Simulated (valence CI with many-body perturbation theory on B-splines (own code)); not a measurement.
## Level structure of Cf XCIV

Calculated by relativistic CI+MBPT: three valence electrons over a frozen Dirac-Fock core [He], radial functions for each j: 9 s, 9 p, 8 d, 6 f, 3 g, 1 h, with the one-electron correlation potential Σ1 (screened to all orders), the two-electron term Σ2, the three-electron term Σ3, Breit, model QED; selected single and double excitations, second order for the rest, scaled by the run's own slope (own B-spline code, finite nucleus).

The last digits are not significant, and no measured levels were compared; by estimate large intervals hold to a few tenths of a per cent, small ones and those within an open d or f shell to about a per cent.

Levels 1 to 43 of 43, with energies above the lowest level, (2s^2 2p1/2) J=1/2. "Leading %" is the weight of the configuration and term that name the level; weights of strongly mixed levels are sums over their largest components and can fall short, so below about 35 % the name and the second component can differ from the true leading terms, or belong to a minority configuration. In the jj column 3d3/2^4 stands for four electrons in 3d with j = 3/2.

| No. | Configuration | Term | J | E (eV) | Leading % | g | Second component | Leading jj |
| --- | --- | --- | --- | --- | --- | --- | --- | --- |
| 1 | 2s2.2p | 2P° | 1/2 | 0 | 100 | 0.566 |  | 2s^2 2p1/2 (100 %) |
| 2 | 2s.2p2 | 4P | 1/2 | 455 | 46 | 1.933 | 33 % 2s.2p2 2S | 2s 2p1/2^2 (100 %) |
| 3 | 2s2.2p | 2P° | 3/2 | 5603 | 99 | 1.267 |  | 2s^2 2p3/2 (99 %) |
| 4 | 2s.2p2 | 4P | 3/2 | 5924 | 89 | 1.580 | 8 % 2s.2p2 2D | 2s 2p1/2 2p3/2 (100 %) |
| 5 | 2s.2p2 | 2D | 5/2 | 5966 | 65 | 1.260 | 35 % 2s.2p2 4P | 2s 2p1/2 2p3/2 (100 %) |
| 6 | 2s.2p2 | 2D | 3/2 | 6083 | 60 | 0.947 | 39 % 2s.2p2 2P | 2s 2p1/2 2p3/2 (100 %) |
| 7 | 2s.2p2 | 2P | 1/2 | 6085 | 67 | 1.276 | 33 % 2s.2p2 4P | 2s 2p1/2 2p3/2 (100 %) |
| 8 | 2p3 | 2P° | 3/2 | 6546 | 50 | 1.273 | 27 % 2p3 2D° | 2p1/2^2 2p3/2 (99 %) |
| 9 | 2s.2p2 | 4P | 5/2 | 11547 | 65 | 1.390 | 34 % 2s.2p2 2D | 2s 2p3/2^2 (100 %) |
| 10 | 2s.2p2 | 2S | 1/2 | 11712 | 67 | 1.892 | 21 % 2s.2p2 4P | 2s 2p3/2^2 (100 %) |
| 11 | 2s.2p2 | 2P | 3/2 | 11713 | 57 | 1.140 | 33 % 2s.2p2 2D | 2s 2p3/2^2 (100 %) |
| 12 | 2p3 | 4S° | 3/2 | 12070 | 56 | 1.408 | 44 % 2p3 2D° | 2p1/2 2p3/2^2 (100 %) |
| 13 | 2p3 | 2D° | 5/2 | 12088 | 100 | 1.127 |  | 2p1/2 2p3/2^2 (100 %) |
| 14 | 2p3 | 2P° | 1/2 | 12180 | 100 | 0.566 |  | 2p1/2 2p3/2^2 (100 %) |
| 15 | 2p3 | 2P° | 3/2 | 17744 | 50 | 1.263 | 28 % 2p3 2D° | 2p3/2^3 (100 %) |
| 16 | 2s2.3s | 2S | 1/2 | 21268 | 98 | 1.961 |  | 2s^2 3s (98 %) |
| 17 | 2s2.3p | 2P° | 1/2 | 21410 | 97 | 0.633 |  | 2s^2 3p1/2 (97 %) |
| 18 | 2s.2p.3s | 4P° | 1/2 | 21571 | 86 | 2.342 | 13 % 2s.2p.3s 2P° | 2s 2p1/2 3s (99 %) |
| 19 | 2s.2p.3s | 4P° | 3/2 | 21605 | 57 | 1.482 | 43 % 2s.2p.3s 2P° | 2s 2p1/2 3s (100 %) |
| 20 | 2s.2p.3s | 2P° | 1/2 | 21660 | 96 | 0.613 |  | 2s 2p1/2 3s (99 %) |
| 21 | 2s.2p.3p | 4D | 1/2 | 21689 | 72 | 0.222 | 22 % 2s.2p.3p 2P | 2s 2p1/2 3p1/2 (100 %) |
| 22 | 2s.2p.3p | 4D | 3/2 | 21721 | 38 | 1.037 | 36 % 2s.2p.3p 2D | 2s 2p1/2 3p1/2 (100 %) |
| 23 | 2s.2p.3p | 4P | 1/2 | 21805 | 44 | 1.852 | 32 % 2s.2p.3p 2S | 2s 2p1/2 3p1/2 (99 %) |
| 24 | 2p2.3s | 4P | 1/2 | 22100 | 44 | 1.964 | 32 % 2p2.3s 2S | 2p1/2^2 3s (98 %) |
| 25 | 2p2.3p | 2P° | 1/2 | 22206 | 47 | 0.624 | 37 % 2p2.3p 4D° | 2p1/2^2 3p1/2 (98 %) |
| 26 | 2s2.3p | 2P° | 3/2 | 23065 | 99 | 1.305 |  | 2s^2 3p3/2 (99 %) |
| 27 | 2s2.3d | 2D | 3/2 | 23144 | 98 | 0.771 |  | 2s^2 3d3/2 (98 %) |
| 28 | 2s.2p.3p | 4P | 3/2 | 23367 | 32 | 1.374 | 26 % 2s.2p.3p 4D | 2s 2p1/2 3p3/2 (100 %) |
| 29 | 2s.2p.3p | 2D | 5/2 | 23403 | 43 | 1.279 | 40 % 2s.2p.3p 4D | 2s 2p1/2 3p3/2 (99 %) |
| 30 | 2s.2p.3p | 2D | 3/2 | 23412 | 42 | 1.217 | 26 % 2s.2p.3p 2P | 2s 2p1/2 3p3/2 (100 %) |
| 31 | 2s.2p.3p | 2P | 1/2 | 23417 | 45 | 1.345 | 21 % 2s.2p.3p 2S | 2s 2p1/2 3p3/2 (100 %) |
| 32 | 2s.2p.3d | 4F° | 3/2 | 23432 | 66 | 0.580 | 14 % 2s.2p.3d 2D° | 2s 2p1/2 3d3/2 (100 %) |
| 33 | 2s.2p.3d | 2F° | 5/2 | 23468 | 38 | 0.963 | 36 % 2s.2p.3d 4F° | 2s 2p1/2 3d3/2 (100 %) |
| 34 | 2s.2p.3d | 2P° | 3/2 | 23489 | 30 | 1.092 | 26 % 2s.2p.3d 2D° | 2s 2p1/2 3d3/2 (100 %) |
| 35 | 2s.2p.3d | 4D° | 1/2 | 23494 | 51 | 0.454 | 43 % 2s.2p.3d 2P° | 2s 2p1/2 3d3/2 (100 %) |
| 36 | 2s2.3d | 2D | 5/2 | 23535 | 98 | 1.174 |  | 2s^2 3d5/2 (98 %) |
| 37 | 2s.2p.3d | 4P° | 5/2 | 23829 | 32 | 1.282 | 31 % 2s.2p.3d 4D° | 2s 2p1/2 3d5/2 (100 %) |
| 38 | 2p2.3p | 2P° | 3/2 | 23864 | 17 | 1.222 | 14 % 2s.2p.3d 2D° | 2p1/2^2 3p3/2 (53 %) |
| 39 | 2s.2p.3d | 2F° | 7/2 | 23864 | 43 | 1.193 | 34 % 2s.2p.3d 4F° | 2s 2p1/2 3d5/2 (100 %) |
| 40 | 2s.2p.3d | 2F° | 5/2 | 23879 | 43 | 1.069 | 28 % 2s.2p.3d 2D° | 2s 2p1/2 3d5/2 (100 %) |
| 41 | 2s.2p.3d | 2D° | 3/2 | 23903 | 16 | 1.222 | 15 % 2s.2p.3d 2P° | 2s 2p1/2 3d5/2 (53 %) |
| 42 | 2p2.3d | 2D | 3/2 | 23942 | 44 | 0.770 | 31 % 2p2.3d 4F | 2p1/2^2 3d3/2 (99 %) |
| 43 | 2p2.3d | 2D | 5/2 | 24341 | 38 | 1.174 | 17 % 2p2.3d 4D | 2p1/2^2 3d5/2 (99 %) |

The ionisation energy to 2s2 1S_0 of the next ion comes out as 37107 eV (NIST: 37100 ± 400 eV (theoretical)). All 43 levels together are meant to be complete up to 24353 eV.

The calculation behind this took 8.4 s of wall time on one thread of Arm Neoverse V2. The host was shared with other jobs.
